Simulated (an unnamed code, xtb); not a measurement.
**C5H3N3O: 7 structures ranked**

7 gas-phase structures of C5H3N3O, from a drawn sample of its isomers (lower ones may exist). Each was relaxed with GFN2-xTB; where two conformers were screened, the lower at r2SCAN-D4/def2-SVP is listed:

A. `N#Cc1ccn(C=O)n1`, a singlet
B. `[H]/N=C\c1nc(C#N)co1`, a singlet
C. `[H]/N=C/c1nc(C#N)co1`, a singlet
D. `[H]/N=C/c1coc(C#N)n1`, a singlet
E. `N#Cc1cnc(C=O)[nH]1`, a singlet
F. `N#Cc1cc(O)cnn1`, a singlet
G. `N#Cc1cnn(C=O)c1`, a singlet

Task: Which do you expect lowest at r2SCAN-D4/def2-SVP, and how would the others follow?

Result: Calculated order at r2SCAN-D4/def2-SVP: E (0.0), G (10.2), A (11.9), C (23.3), B (23.4), D (25.8), F (29.4) kcal/mol. Less than 1 kcal/mol parts C and B, so the order within that pair means little.

Energies above the lowest of each column, in kcal/mol; the last columns are at B3LYP-D3(BJ)/def2-SVP geometries and were run for some of them only (a dash: not run or not comparable):

```json
{"structure": "E", "GFN2-xTB": "0.0", "HF/STO-3G": "0.0", "r2SCAN-D4/def2-SVP": "0.0", "B3LYP-D3(BJ)/def2-SVP": "0.0", "CCSD(T)/def2-SVP + ΔMP2/def2-TZVPP": "0.0"}
{"structure": "G", "GFN2-xTB": "3.9", "HF/STO-3G": "1.6", "r2SCAN-D4/def2-SVP": "10.2", "B3LYP-D3(BJ)/def2-SVP": "9.5", "CCSD(T)/def2-SVP + ΔMP2/def2-TZVPP": "8.4"}
{"structure": "A", "GFN2-xTB": "5.3", "HF/STO-3G": "3.2", "r2SCAN-D4/def2-SVP": "11.9", "B3LYP-D3(BJ)/def2-SVP": "11.2", "CCSD(T)/def2-SVP + ΔMP2/def2-TZVPP": "9.9"}
{"structure": "C", "GFN2-xTB": "16.1", "HF/STO-3G": "7.8", "r2SCAN-D4/def2-SVP": "23.3", "B3LYP-D3(BJ)/def2-SVP": "–", "CCSD(T)/def2-SVP + ΔMP2/def2-TZVPP": "–"}
{"structure": "B", "GFN2-xTB": "14.1", "HF/STO-3G": "5.8", "r2SCAN-D4/def2-SVP": "23.4", "B3LYP-D3(BJ)/def2-SVP": "–", "CCSD(T)/def2-SVP + ΔMP2/def2-TZVPP": "–"}
{"structure": "D", "GFN2-xTB": "17.1", "HF/STO-3G": "9.9", "r2SCAN-D4/def2-SVP": "25.8", "B3LYP-D3(BJ)/def2-SVP": "–", "CCSD(T)/def2-SVP + ΔMP2/def2-TZVPP": "–"}
{"structure": "F", "GFN2-xTB": "16.6", "HF/STO-3G": "14.4", "r2SCAN-D4/def2-SVP": "29.4", "B3LYP-D3(BJ)/def2-SVP": "–", "CCSD(T)/def2-SVP + ΔMP2/def2-TZVPP": "–"}
```

Every level run on E puts it lowest or level with the lowest. Flexible structures stand in one conformer each, not always the lowest. Frequencies (GFN2-xTB) were run for A, E, G alone. ΔMP2 is the change of the MP2 energy from the smaller to the larger basis.

Over these structures GFN2-xTB departs from r2SCAN-D4/def2-SVP by 2.6 kcal/mol on average once a common shift is removed. The r2SCAN-D4/def2-SVP energy: about 2.2 s on a shared host (unnamed code).

Hardware for the timed runs behind this: 4 threads of Arm Neoverse V1. The machines were shared with other jobs. The unnamed code was a development build.
